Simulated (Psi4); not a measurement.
lithium hydride (HLi), singlet, geometry from GFN2-xTB (such geometries of metal compounds can be far from the true shape), with bond 2-1 at 2.0 times its length.

Here is a job for Psi4.
```
memory 2 GB

molecule {
0 1
  Li   -0.00000000   -0.00000000   -0.34356182
  H     0.00000000    0.00000000    2.40493272
}

set basis 6-311g**

energy('pbe')
print_variables()
```

Problem. What does this run give for the total energy, number of basis functions, dipole moment, nuclear repulsion energy?

Solution. 
| Quantity | Result |
|---|---|
| total energy | -7.995667 Ha |
| number of basis functions | 24 |
| dipole moment | 7.29 D |
| nuclear repulsion energy | 0.5776 Eh |
